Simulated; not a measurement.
Starting geometry of a relaxation: [H9Si4]+, multiplicity 3.

```xyz
13

Si     2.9018     1.2040     0.3688
Si     0.7450     0.9050    -0.3744
Si    -0.4254    -1.0588     0.1977
Si    -2.7284    -0.9561    -0.2060
H      3.8638     0.1564     0.6308
H      3.7579     2.3938     0.8089
H      0.1590     2.1636     0.1325
H      0.9851     1.2163    -1.8366
H      0.3305    -2.0754    -0.5532
H      0.0230    -1.2628     1.6113
H     -3.3930    -0.8730     1.1045
H     -3.0066     0.3023    -0.9481
H     -3.2127    -2.1151    -0.9363
```
Charge +1, spin multiplicity 3.

Question: Where does a relaxation with PBE0/def2-TZVP, unrestricted as run take it?

Answer: After 42 energy evaluations the energy has fallen by 41.8 kcal/mol and the intended bonds are there. The end point (C1): minimum.

Final geometry:
```xyz
13

Si     2.7014     0.6291     0.5300
Si     0.4263     1.2240    -0.0133
Si    -0.0894    -1.0628     0.4037
Si    -2.3294    -0.8042    -0.4654
H      3.3146     0.0276    -0.6795
H      3.3094     1.9181     0.9663
H     -0.2099     2.0915     1.0013
H      0.1769     1.6407    -1.4125
H      0.7586    -1.9649    -0.4080
H     -0.0076    -1.3229     1.8579
H     -2.9310     0.3858     0.1730
H     -2.1778    -0.6784    -1.9299
H     -2.9422    -2.0836    -0.0235
```

At this level the state lies 50.3 kcal/mol above the end found at multiplicity 1, which is a different structure: there a hydrogen bridges the first and third Si atoms, closing a ring, while the triplet stays an open chain. At the end point <S²> = 2.01. Bonds are judged by distance (1.2 times the sum of covalent radii, 1.32 for bridging hydrogen, 1.5 where pieces are held stiffly; atoms across a flat four-ring of two O, N, S or halogen bridges, and doubly bridged s-block atoms, are not joined).
